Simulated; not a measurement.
A geometry optimisation was started from the structure below. GeH5Si (intended: SMILES [SiH2][GeH3]), positions of Si1 and Ge2 exchanged.

```xyz
7

Si    -0.9016     0.0783     0.0515
Ge     1.3860    -0.1425     0.3501
H      2.1642     0.9747    -0.1870
H      1.9492    -1.3751    -0.2014
H     -1.7081    -0.2934     1.2663
H     -1.3433     1.4847    -0.2367
H     -1.5463    -0.7266    -1.0430
```
Charge 0, spin multiplicity 2.

Q: Does this structure survive relaxation with PBE/def2-TZVP, unrestricted as run, and what comes out?

A: After 17 energy evaluations the energy has fallen by 23.15 kJ/mol and it keeps the bonding that the shown geometry already has, SMILES [SiH3][GeH2], which is not the intended one. The end point (Cs): minimum.

Final geometry:
Distances (Å): Si1–Ge2 2.383, Si1–H5 1.495, Si1–H6 1.495, Si1–H7 1.500, Ge2–H3 1.555, Ge2–H4 1.555; angles (°): Ge2–Si1–H5 108.8, Ge2–Si1–H6 108.8, Ge2–Si1–H7 112.8, H5–Si1–H6 109.1, H5–Si1–H7 108.6, H6–Si1–H7 108.6, Si1–Ge2–H3 114.4, Si1–Ge2–H4 114.5, H3–Ge2–H4 108.9.

The intended structure (SMILES [SiH2][GeH3]) lies 23.72 kJ/mol higher at this level. At the end point <S²> = 0.75. Bonds are judged by distance (1.2 times the sum of covalent radii, 1.32 for bridging hydrogen, 1.5 where pieces are held stiffly; atoms across a flat four-ring of two O, N, S or halogen bridges, and doubly bridged s-block atoms, are not joined).
